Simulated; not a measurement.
Compare A (`CC1N[SiH2]1`) with its isomer B (`CN(C)[SiH]`).

Gas-phase electronic energies from the program, PBE0-D4/def2-TZVP geometries. CCSD(T)/CBS is the MP2 limit (def2-TZVPP, def2-QZVPP) plus CCSD(T) − MP2 in def2-TZVPP, frozen cores. DFT in def2-TZVPP. B3LYP here is the variant with VWN-RPA as its local correlation; programs differ in this.

Which isomer does CCSD(T)/CBS put lower? Give the gap. (Best estimate.)

The program gave: B, by 1.8 kcal/mol.

Give E(B) − E(A) in kcal/mol with PBE-D4, CCSD(T)/def2-SVP, LDA (SPW92), HF/def2-TZVPP, PBE0-D4, B3LYP, B2PLYP. (Best estimate.)

Computed: PBE-D4 -1.5, CCSD(T)/def2-SVP -8.9, LDA (SPW92) -1.0, HF/def2-TZVPP -3.9, PBE0-D4 -0.4, B3LYP -3.6, B2PLYP -2.7. None reverses the order clearly.

Does the order hold for the free energy at 298.15 K (harmonic terms from PBE0-D4)? (Estimate.)

The calculation gave: Too close to call: G(B) − G(A) = +0.1 kcal/mol.

Largest T1 diagnostic: 0.015.

The D4 term adds −0.8 kcal/mol with B3LYP and −0.4 kcal/mol with PBE0; it sums over pairs of atoms, weighted by their polarisabilities, and B3LYP, whose exchange is more repulsive, gets the larger term. From BLYP to BHLYP (50 % exact exchange), in def2-TZVPP and without D4, E(B) − E(A) moves by +1.7 kcal/mol.

Wall-clock times of runs on species here (11 atoms): PBE-D4/def2-TZVPP single point (2 runs), 1.9 to 3.9 s each; CCSD(T)/def2-SVP single point (2 runs), 2.1 to 4.5 s each; MP2/def2-QZVPP single point (2 runs), 16 to 32 s each; CCSD(T)/def2-TZVPP single point (2 runs), 51 s to 8 min each. They ran on 2 to 4 threads of Arm Neoverse V1 or Arm Neoverse V2. The hosts were shared, and the program was a development build.
